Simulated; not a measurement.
One change: `NCC1O[SiH2]1` becomes `FC1O[SiH2]1`.

PBE0-D4/def2-TZVP geometries, multiplicity 1. Each molecule was computed in one conformer, which needn't be the lowest.

```json
{"property": "size of the dipole moment (PBE/def2-TZVPP) / D", "`NCC1O[SiH2]1`": "1.72"}
{"property": "zero-point energy (PBE0-D4/def2-TZVP) / kJ/mol", "`NCC1O[SiH2]1`": "245.2"}
{"property": "HOMO–LUMO gap (ωB97M-V/def2-TZVPP) / eV", "`NCC1O[SiH2]1`": "10.25"}
{"property": "LUMO energy (B3LYP/def2-TZVPP) / eV", "`NCC1O[SiH2]1`": "-0.79"}
{"property": "HOMO–LUMO gap (PBE/def2-TZVPP) / eV", "`NCC1O[SiH2]1`": "4.00"}
{"property": "HOMO–LUMO gap (B3LYP/def2-TZVPP) / eV", "`NCC1O[SiH2]1`": "5.74"}
```

Q: Give the same properties after the change, and the shifts. (Estimate.)

A: the program gave:
```
                                      property  `FC1O[SiH2]1`   shift
size of the dipole moment (PBE/def2-TZVPP) / D           2.26    0.54
zero-point energy (PBE0-D4/def2-TZVP) / kJ/mol          104.4  -140.8
       HOMO–LUMO gap (ωB97M-V/def2-TZVPP) / eV          10.77    0.52
           LUMO energy (B3LYP/def2-TZVPP) / eV          -1.15   -0.36
           HOMO–LUMO gap (PBE/def2-TZVPP) / eV           4.60    0.60
         HOMO–LUMO gap (B3LYP/def2-TZVPP) / eV           6.30    0.56
```

With PBE0 the HOMO falls by 0.89 eV and the LUMO falls by 0.34 eV, so the gap widens by about 0.55 eV. PBE moves the HOMO by -0.94 eV and ωB97M-V by -0.82 eV. The zero-point energy changes by -140.8 kJ/mol with -15 modes. Dipoles are sizes alone; their direction can turn.

Positive LUMOs are unbound, so they and the gaps depend on the basis.

B3LYP here is the variant with VWN-RPA as its local correlation; programs differ in this.

Wall-clock times of runs on species here (7 to 12 atoms): PBE0-D4/def2-TZVPP single point (2 runs), 1.2 to 2.2 s each; B97M-V/def2-TZVPP single point (2 runs), 3.2 to 8 s each; wB97M-V/def2-TZVPP single point (2 runs), 3.7 to 9 s each; PBE0-D4/def2-TZVP relaxation (2 runs), 12 to 21 s each; PBE0-D4/def2-TZVP vibrational analysis (2 runs), 67 to 78 s each. They ran on 2 to 4 threads of AMD EPYC 9R45 or Arm Neoverse V1. The hosts were shared with other jobs. The program was a development build.
